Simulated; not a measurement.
Program: an electronic-structure code. Geometries: PBE0-D4/def2-TZVP. ΔE: electronic, gas phase. CBS: MP2 limit from def2 TZ/QZ plus the TZ coupled-cluster correction, frozen cores. This one scheme is used for every species. DFT in def2-TZVPP. HSE06 is defined as in plane-wave codes. For Ge outer-core shells are correlated without core-valence functions, which leaves a few kJ/mol of doubt a bond. Scalar relativity is left out up to krypton. Each species was taken in one conformer, which may not be the lowest.

`[F][GeH]([F])[F]` + `CCO` → `CC[O][GeH]([F])[F]` + H–F  (ligand exchange at a Ge–F bond)

```
             level  ΔE (kJ/mol)  difference from CCSD(T)/CBS
         revPBE-D4         23.9                          6.9
        r2SCAN0-D4         25.9                          8.9
          BHLYP-D4         24.2                          7.2
           ωB97M-V         26.7                          9.7
          PBE-QIDH         23.4                          6.4
              BLYP         35.4                         18.4
            r2SCAN         29.6                         12.6
             HSE06         28.8                         11.8
         CAM-B3LYP         31.8                         14.8
RPA@PBE/def2-TZVPP         20.1                          3.1
      MP2/def2-SVP         25.9                          8.9
  CCSD(T)/def2-SVP         26.9                          9.9
     HF/def2-TZVPP         33.9                         16.9
SCS-MP2/def2-TZVPP         21.6                          4.6
   CCSD/def2-TZVPP         21.9                          4.9
      HF/CBS(def2)         35.5                         18.5
       CCSD(T)/CBS         17.0                            0
```

Largest T1 diagnostic among the species: 0.012.

Leaving LDA and LC-ωPBE aside and taking each functional with its dispersion term where it has one, the values, not all of them listed here, spread over 8.4 kJ/mol, from PBE-QIDH to B97M-V. LDA lies −7.2 kJ/mol from PBE without D4. In def2-TZVPP, CCSD(T) changes the Hartree–Fock value by −13.8 kJ/mol (the triples alone add −1.8 kJ/mol) and MP2 changes it by −16.4 kJ/mol. The D4 term adds −8.1 kJ/mol with B3LYP and −4.7 kJ/mol with PBE0; it sums over pairs of atoms, weighted by their polarisabilities, and B3LYP, whose exchange is more repulsive, gets the larger term.

B3LYP here is the variant with VWN-RPA as its local correlation; programs differ in this.

CCSD(T)/CBS has its own doubt, a few kJ/mol and more with outer-core shells, so smaller differences from it don't rank the levels.

Wall times of runs on species here (2 to 12 atoms): revPBE-D4/def2-TZVPP single point (4 runs), 0.15 to 15 s each on 2 threads, plus one NVIDIA H100 GPU for one of the runs; CCSD(T)/def2-SVP single point (4 runs), 0.15 to 17 s each on 2 threads, plus one NVIDIA H100 GPU for one of the runs; wB97M-V/def2-TZVPP single point (4 runs), 0.55 to 22 s each on 2 threads, plus one NVIDIA H100 GPU for one of the runs; PBE0-D4/def2-TZVP vibrational analysis (4 runs), 1.2 s to 2.6 min each on 2 threads, plus one NVIDIA H100 GPU for one of the runs. The processor was AMD EPYC 7R13 (where recorded). Some hosts and some GPUs were shared, and the program was a development build.
